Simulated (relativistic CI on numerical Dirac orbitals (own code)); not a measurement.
## Radial parameters of Po LVI

Calculated at this level of theory: Dirac-Coulomb-Breit CI, KLI orbitals optimised for each configuration, model QED (radiative potential, 1s self-energy scaled to tabulated hydrogen-like ionisation energies), unscaled Slater integrals (own radial code, finite nucleus).

Slater integrals F^k, G^k are unscaled and averaged over j, outside the closed core [Ar]; ζ comes from projecting the Hamiltonian with its Breit term on Σ l·s of the shell.

- 3d10 4p: ζ(4p) = 1.0653e+06 cm⁻¹; <r>(4p) = 0.3335, <r^2>(4p) = 0.1263 (bohr units).
- 3d10 4d: ζ(4d) = 134150 cm⁻¹; <r>(4d) = 0.3287, <r^2>(4d) = 0.1237 (bohr units).
- 3d10 4f: ζ(4f) = 26865 cm⁻¹; <r>(4f) = 0.2989, <r^2>(4f) = 0.1002 (bohr units).

Averages of the first 10 configurations, taken without configuration mixing, which lowers the lowest level and can move excited configurations by several eV; other configurations of the list can lie among them:

```csv
Configuration,Parity,States,Average energy above the lowest level (eV)
3d10 4s,even,2,0.1
3d10 4p,odd,6,255.9
3d10 4d,even,10,531.1
3d10 4f,odd,14,749.6
3d10 5s,even,2,1402.2
3d10 5p,odd,6,1525.4
3d10 5d,even,10,1657.4
3d10 5f,odd,14,1756.4
3d10 5g,even,18,1807.4
3d9 4p2,even,150,2713.5
```

Cost: the run behind this needed 0.99 s of wall time on one thread (processor not recorded).
